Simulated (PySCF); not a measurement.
Gas-phase reaction: 2 CF3Br ⇌ Br2 + F + C2F5

Method: PySCF energies plus ideal-gas RRHO corrections (1 bar). † marks an energy on the PBE0/def2-TZVP geometry and frequencies; other levels use their own. 6-31G* has spherical d functions here. Open shells (unrestricted): F (multiplicity 2), C2F5 (multiplicity 2); the rest are closed-shell singlets. Spin-orbit splitting is ignored; it lowers the true energy and changes the entropy of F. B3LYP is the form with VWN-RPA correlation. Br: all electrons, no relativistic terms. C2F5: computed as isolated molecules; such fragments, hydroxides, amides, oligomers or adducts are transient or little studied in the gas.

| level | ΔH°(298 K), kJ |
|---|---|
| B3LYP/6-31G* | 505 |
| B3LYP/def2-TZVP† | (withheld) |
| BLYP/def2-TZVP† | (withheld) |
| HF/def2-TZVP† | 316 |
| PBE/def2-SVP | 551 |
| PBE0/def2-SVP† | (withheld) |
| PBE0/def2-TZVP | 504 |
| r2SCAN/def2-TZVP† | 514 |
| ωB97M-V/def2-TZVP† | 524 |
| ωB97X-V/def2-TZVP† | (withheld) |

### Question
What belongs in the gaps?

### Answer

- B3LYP/def2-TZVP†, ΔH°(298 K), kJ: 489
- BLYP/def2-TZVP†, ΔH°(298 K), kJ: 496
- PBE0/def2-SVP†, ΔH°(298 K), kJ: 518
- ωB97X-V/def2-TZVP†, ΔH°(298 K), kJ: 518
